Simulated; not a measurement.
C₆H₈N₂O₃W⁺, that is WCp(NO)2(OMe) with one electron fewer. Total charge 1; doublet. Geometry PBE-D4/def2-SVP, that of the neutral singlet; atoms count from 1.

```xyz
20

W     0.130    0.653   -0.280
C    -1.123   -1.401   -0.049
C    -1.978   -0.361   -0.570
C    -2.121    0.639    0.440
C    -1.354    0.224    1.589
C    -0.752   -1.030    1.277
H    -0.829   -2.319   -0.573
H    -2.449   -0.351   -1.560
H    -2.725    1.552    0.364
H    -1.253    0.774    2.533
H    -0.066   -1.585    1.929
N     0.196    2.502   -0.280
O    -0.013    3.672   -0.270
N     0.458    0.592   -2.091
O     0.445    0.485   -3.276
O     1.864    0.206    0.562
C     2.703   -0.837    0.148
H     2.205   -1.840    0.184
H     3.592   -0.888    0.818
H     3.072   -0.687   -0.896
```

In the def2 sets W takes a core potential; there is no spin–orbit coupling. Single mean-field runs in def2-TZVP are fitted with def2-universal-jkfit.

**Question.** Estimate the Mulliken populations from the PBE0/def2-TZVP orbitals of the program.

**Answer.** 
```tsv
atom	charge (e)	spin (α − β)	d electrons
W1	0.98	0.04	3.97
C2	-0.14	0.03	–
C3	-0.16	-0.01	–
C4	-0.18	-0.01	–
C5	-0.14	0.00	–
C6	-0.12	0.00	–
H7	0.20	0.00	–
H8	0.21	0.00	–
H9	0.21	0.00	–
H10	0.20	0.00	–
H11	0.19	0.00	–
N12	0.01	0.34	–
O13	-0.03	0.49	–
N14	0.00	-0.02	–
O15	-0.10	-0.08	–
O16	-0.37	0.20	–
C17	-0.24	-0.01	–
H18	0.14	0.02	–
H19	0.18	0.00	–
H20	0.16	0.00	–
```
Mulliken values depend strongly on the basis.

**Question.** Where does the spin sit?

**Answer.** Summed by element: W 0.04, C 0.01, H 0.03, N 0.32, O 0.61, of 1 unpaired in all. Largest on single atoms: O13 0.49, N12 0.34, O16 0.20.

**Question.** And the Mayer bond orders between heavy atoms (over 0.3)?

**Answer.** W1–C2 0.39 (2.42 Å); W1–C3 0.41 (2.36 Å); W1–C4 0.41 (2.36 Å); W1–C5 0.33 (2.43 Å); W1–C6 0.32 (2.46 Å); W1–N12 1.31 (1.85 Å); W1–N14 1.50 (1.84 Å); W1–O15 0.30 (3.02 Å); W1–O16 1.04 (1.98 Å); C2–C3 1.15 (1.44 Å); C2–C6 1.22 (1.43 Å); C3–C4 1.26 (1.43 Å); C4–C5 1.16 (1.44 Å); C5–C6 1.29 (1.43 Å); N12–O13 1.77 (1.19 Å); N14–O15 1.70 (1.19 Å); O16–C17 0.95 (1.40 Å).
